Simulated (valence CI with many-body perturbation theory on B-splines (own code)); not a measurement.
## Missing levels of Lr LXXIII

Level of theory: relativistic CI+MBPT: three valence electrons over a frozen Dirac-Fock core [Ar] 3d10, radial functions for each j: 11 s, 11 p, 9 d, 7 f, 5 g, 2 h, 1 i, with the one-electron correlation potential Σ1, the two-electron term Σ2, the three-electron term Σ3, Breit, model QED; selected CI, second order for the rest (own B-spline code, finite nucleus).

No measured spectrum was set against this ion. As an estimate, large intervals hold to a few tenths of a per cent, small ones and those within an open d or f shell to about a per cent.

| Level | E (Ry) |
| --- | --- |
| (4s^2 4p1/2) J=1/2 | 0.000 |
| (4s 4p1/2^2) J=1/2 | 13.445 |
| (4s^2 4p3/2) J=3/2 | 43.490 |
| (4s 4p1/2 4p3/2) J=3/2 [a] | 55.209 |
| (4s 4p1/2 4p3/2) J=5/2 | 56.263 |
| (4s 4p1/2 4p3/2) J=3/2 [b] | ? |
| (4s 4p1/2 4p3/2) J=1/2 | 57.798 |
| (4s^2 4d3/2) J=3/2 | ? |
| (4p1/2^2 4p3/2) J=3/2 | 70.950 |
| (4s^2 4d5/2) J=5/2 | ? |
| (4s 4p1/2 4d3/2) J=3/2 [a] | ? |
| (4s 4p1/2 4d3/2) J=5/2 | 75.188 |
| (4s 4p1/2 4d3/2) J=1/2 | 76.718 |
| (4s 4p1/2 4d3/2) J=3/2 [b] | 77.038 |
| (4s 4p1/2 4d5/2) J=5/2 [a] | 83.505 |
| (4s 4p1/2 4d5/2) J=7/2 | 84.336 |
| (4s 4p1/2 4d5/2) J=5/2 [b] | 85.018 |
| (4s 4p1/2 4d5/2) J=3/2 | ? |
| (4p1/2^2 4d3/2) J=3/2 | 89.535 |
| (4s^2 4f5/2) J=5/2 | ? |

Levels are named by their leading jj configuration (3d3/2^4 stands for four electrons in 3d with j = 3/2), which in mixed levels can hold well under half, so a name can repeat and another be missing. Letters in brackets count levels of one name in rising energy.

Question: The levels stand in rising order. What does the calculation give for the missing energies?

Answer: (4s 4p1/2 4p3/2) J=3/2 [b] 57.587; (4s^2 4d3/2) J=3/2 63.473; (4s^2 4d5/2) J=5/2 71.651; (4s 4p1/2 4d3/2) J=3/2 [a] 74.169; (4s 4p1/2 4d5/2) J=3/2 85.194; (4s^2 4f5/2) J=5/2 91.767.

Cost: the calculation behind this took 1.9 min of wall time on one thread of Arm Neoverse V1. The host was shared, so the time is rough.
